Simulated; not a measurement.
Vertical singlet–triplet gap (eV) of eight silicon and germanium compounds: PBE beside PBE0, computed with an electronic-structure code for isolated molecules in the bases named; differences from unrounded values. The eight are the first of their class met in an unordered collection, after screening for sound electronic states; none was chosen by its value. Functionals give these values as differences of separate SCF runs (ΔSCF), EOM-CCSD as a root; each molecule has one DFT geometry for both levels.

| molecule | basis | PBE0 | PBE | difference |
|---|---|---|---|---|
| C3H8OSi2, SMILES CO[Si@@H]1C=C[SiH2]1 | def2-SVPD | 4.10 | 4.19 | 0.09 |
| C3H8FNSi, SMILES C=C(F)C[SiH2]N | def2-SVPD | 4.24 | ? | ? |
| C2H5ClGe, SMILES C=[CH][GeH2][Cl] | def2-SVPD | 4.15 | 4.33 | 0.18 |
| C4H10Si2, SMILES C#CCC([SiH3])[SiH3] | def2-SVPD | 5.41 | 5.44 | 0.03 |
| C3H12OSi2, SMILES CC[SiH2]C[SiH2]O | def2-SVPD | 6.63 | 6.02 | -0.61 |
| C₂H₉NSi₃, SMILES [SiH3]C#C[SiH2]N[SiH3] | def2-SVPD | 4.45 | ? | ? |
| C2H6OSi2, SMILES C#C[SiH2][SiH2]O | def2-TZVPD | 4.94 | ? | ? |
| CH₉NSi₂, SMILES [SiH3][Si@H](N)C | def2-SVPD | 5.21 | 4.85 | -0.36 |

Problem. Complete the blanks. (Estimate from the structure and the level; the computed values follow.)

Solution. 
- C₂H₉NSi₃, SMILES [SiH3]C#C[SiH2]N[SiH3], PBE: 4.40
- C₂H₉NSi₃, SMILES [SiH3]C#C[SiH2]N[SiH3], difference: -0.06
- C3H8FNSi, SMILES C=C(F)C[SiH2]N, PBE: 4.34
- C3H8FNSi, SMILES C=C(F)C[SiH2]N, difference: 0.10
- C2H6OSi2, SMILES C#C[SiH2][SiH2]O, PBE: 4.67
- C2H6OSi2, SMILES C#C[SiH2][SiH2]O, difference: -0.27

PBE lies below PBE0 in 4 and above it in 4 of the eight; the mean signed difference is -0.11 and the largest -0.61 eV.
